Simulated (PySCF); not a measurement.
## Peak assignment

Atom-mapped SMILES (the numbers label the heavy atoms): `[F:1][c:2]1[cH:3][c:4]([F:5])[c:6]([F:7])[c:8]([F:9])[c:10]1[F:11]`. Each H is labelled by its parent atom.

PySCF calculation with geometry: PBE0-D3(BJ)/def2-SVP, PBE0/pcSseg-1 with gauge-including orbitals and J couplings at B3LYP/pcJ-1 (spin–dipole term only in couplings to heteroatoms); one computed conformer, non-relativistic, gas phase, rapidly exchanging positions averaged.

Shifts are taken against calculated references (same method and geometry level): TMS for ¹³C (σref 184.41).

**Question.** Assign these signals to the numbered atoms. ¹³C{¹H} NMR (computed): δ 153.5 (m), 150.1 (dtt, J = 320.4, 10.5, 1.8 Hz), 144.8 (m), 104.6 (tt, J = 19.8, 2.9 Hz).

**Answer.** 
153.5 → C2/C4, aromatic carbon bearing fluorine: an ipso carbon deshielded by its heteroatom
150.1 → C8, aromatic carbon bearing fluorine
144.8 → C6/C10, aromatic carbon bearing fluorine
104.6 → C3, aromatic CH

C–F couplings over four or more bonds (about 3 Hz to the para carbon of a fluoroarene) are left out. Common functionals overestimate the size of one-bond C–F couplings by tens of Hz; these are unscaled. Shifts are as computed. Against solution values, carbons near 30 ppm lie about +2 ppm off and those near 130 ppm about +5 ppm. Of 1211 compounds with measured shifts, 218 miss one by over three times the rms of a fit or turn the order of signals round; such compounds aren't used in these exercises.

Wall-clock times with 12 atoms in the input: PBE0/pcSseg-1 NMR shielding, 15 s; B3LYP/pcJ-1 indirect spin-spin coupling, 41 s. They ran on 2 threads of AMD EPYC 7R13. The times give a sense of scale, and aren't a controlled comparison. The hosts were shared, so the times are rough.
